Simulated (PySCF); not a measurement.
# Spectroscopy problems

PySCF 2.14.0 with density-fitted response routines calculation with coordinates at the GFN2-xTB level and shielding tensors at PBE0/pcSseg-1 (GIAO); fast rotation and ring inversion assumed for equivalent nuclei, non-relativistic Hamiltonian, no solvent, single conformer.

References, each an isolated molecule treated in the same way: 1H (σref 31.72), 13C (σref 186.93) against TMS. Splittings of carbon signals by F and P are missing where no couplings were computed. Where no couplings were computed, multiplicities follow the n + 1 count of equivalent neighbours, and m marks all less simple cases (inequivalent or close neighbours, rings, F or P nearby). Shifts are as computed. Against solution values, carbons near 30 ppm lie about +3 ppm off and those near 130 ppm about +5 ppm. Of 1211 compounds with measured shifts, 218 miss one by over three times the rms of a fit or turn the order of signals round; such compounds aren't used in these exercises.

(1) C5H6F2OSi. 1H NMR (400 MHz, computed): δ 7.84 (m, 1H), 5.13 (m, 2H), 2.60 (s, 3H). 13C{1H} NMR (computed): δ 196.5 (C), 168.7 (C), 159.8 (CH), 133.1 (C), 32.7 (CH3). What is it?

(2) C8H12. 1H NMR (400 MHz, computed): δ 6.05 (m, 1H), 6.02 (m, 1H), 5.78 (t, 1H), 2.90 (m, 2H), 2.76 (m, 2H), 2.06 (q, 2H), 1.06 (t, 3H). 13C{1H} NMR (computed): δ 144.9 (C), 132.0 (CH), 131.6 (CH), 125.6 (CH), 37.8 (CH2), 32.2 (CH2), 31.8 (CH2), 16.5 (CH3). Identify the compound.

Results:

(1) SMILES CC(=O)C1=C[SiH2]C1(F)F. The formula gives 3 degrees of unsaturation (1 ring in the answer). 5 carbon signals for 5 carbons: no two carbons are equivalent. Carbon types of the structure: 3 × C, 1 × CH, 1 × CH3, leaving 2 H on heteroatoms. δC 196.5: ketone carbonyl carbon; low-lying n→π* states of the double bond to the heteroatom give a large paramagnetic term (-253 ppm). δC 168.7: α carbon of a C=C–C=O unit. δC 159.8: β carbon of a C=C–C=O unit; conjugation with the carbonyl draws π density from the β position. δC 133.1: allylic fully substituted sp3 carbon bonded to 2 F and Si; 2 electronegative neighbours deshield it.

The data come from this structure; uniqueness wasn't tested.

(2) `CCC1=CCC=CC1`. Rings plus π bonds: 3 (1 ring in the answer). 8 carbon signals for 8 carbons: no two carbons are equivalent. Carbon types of the structure: 1 × C, 3 × CH, 3 × CH2, 1 × CH3, which accounts for all hydrogens. δC 144.9: fully substituted alkene carbon; the olefinic region. δC 132.0, 131.6, 125.6: alkene CH; an sp2 carbon of a C=C bond. δH 6.05, 6.02, 5.78: hydrogen on an alkene CH; attached to an sp2 carbon and in the plane of the double bond. δH 2.90, 2.76, 2.06: hydrogen on an allylic sp3 CH2; allylic position.

This is the structure that produced the data.

Timing: of two timed runs behind this (PBE0/pcSseg-1 NMR shielding; inputs of 15 to 20 atoms), the shorter needed 29 s of wall time and the longer 30 s, on one thread of Arm Neoverse V2 (where recorded). Some hosts were shared, so the times are rough.
